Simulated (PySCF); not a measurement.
Structure from 2D NMR

Compound of formula C$_{5}$H$_{7}$O$_{3}$PSi. Correlations simulated from computed shifts and the bond graph:

HSQC (one-bond C–H):
```csv
δH,δC
7.71,147.4
3.80,49.0
```

HMBC (two and three bonds, from the bond graph):
```csv
δH,δC
7.71,"202.8, 174.4"
4.34,"174.4, 147.4"
3.80,166.3
```

Carbons without hydrogens: δ 202.8, 174.4, 166.3.

[PySCF 2.14: geometry: PBE0-D3(BJ)/def2-SVP; shieldings: GIAO HF/pcSseg-1; rapidly exchanging positions averaged; single conformer; no solvent; no relativistic terms]

δ = σ(ref) − σ, references computed at the same level: ¹H (σref 31.69), ¹³C (σref 190.85) vs TMS.

Exchangeable hydrogens are left out of these lists.

Work out the connectivity.

Answers

SMILES COC(=O)c1oc([SiH3])cp1.

Structure with atom numbers: `[CH3:1][O:2][C:3](=[O:4])[c:5]1[o:6][c:7]([SiH3:8])[cH:9][p:10]1`; H(Xn) means a hydrogen on atom n.

δC 202.8 is C5, a substituted aromatic carbon next to the ring oxygen. δC 174.4 is C7, a substituted aromatic carbon next to the ring oxygen. δC 166.3 is C3, an ester carbonyl carbon. δC 147.4 is C9, an aromatic CH (δH 7.71). δC 49.0 is C1, a methyl carbon bonded to O (δH 3.80). HMBC from δH 7.71 reaches the proton-free carbons C5, C7. HMBC from δH 4.34 reaches the proton-free carbon C7. HMBC from δH 3.80 reaches the proton-free carbon C3.

This is the structure that produced the data.

Shifts are as computed. Against solution values, carbons near 30 ppm lie about -0 ppm off and those near 130 ppm about +7 ppm. Of 1211 compounds with measured shifts, 218 miss one by over three times the rms of a fit or turn the order of signals round; such compounds aren't used in these exercises.

Time and hardware: the HF/pcSseg-1 NMR shielding run behind this (17 atoms in its input) took 21 s of wall time on one thread of AMD EPYC 7R43, with a peak memory of 1.1 GiB. The host was shared with other jobs, which can slow a run.
